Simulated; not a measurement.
Species: Lr27+. Configuration: [Xe] 4f14 5d7 6d1 (not the ground configuration). Method: scalar-relativistic Kohn-Sham, BLYP, spin-polarised, spherical densities, point nucleus; open shells are filled with parallel spins first (spin-orbit coupling, left out, can overturn this in heavy ions); computed with a radial shooting solver on a logarithmic mesh with Libxc functionals.

Normalised radial functions P(r) = r R(r), r in bohr:

r,6d up,6d down
0.0008561,0.0000,0.0000
0.001308,0.0001,0.0001
0.001983,0.0002,0.0002
0.00303,0.0007,0.0007
0.004593,0.0020,0.0020
0.007019,0.0059,0.0059
0.01073,0.0168,0.0168
0.01626,0.0449,0.0447
0.02484,0.1112,0.1109
0.03766,0.2337,0.2331
0.05755,0.3860,0.3849
0.08724,0.3845,0.3834
0.1333,-0.0249,-0.0250
0.2037,-0.5455,-0.5439
0.3088,-0.1604,-0.1595
0.4718,0.7611,0.7586
0.7153,0.0113,0.0130
1.093,-1.2082,-1.2050
1.657,-0.5136,-0.5211
2.532,-0.0259,-0.0272

6d up: eigenvalue -480.36 eV, 3 radial nodes at r = 0.131, 0.330, 0.717 bohr, <r> = 1.09 bohr, 90 % of the charge inside 1.51 bohr. 6d down (empty): eigenvalue -477.21 eV, 3 radial nodes at r = 0.131, 0.330, 0.718 bohr, <r> = 1.10 bohr, 90 % of the charge inside 1.52 bohr.

The calculation behind this took 0.35 s on one thread (processor not recorded).
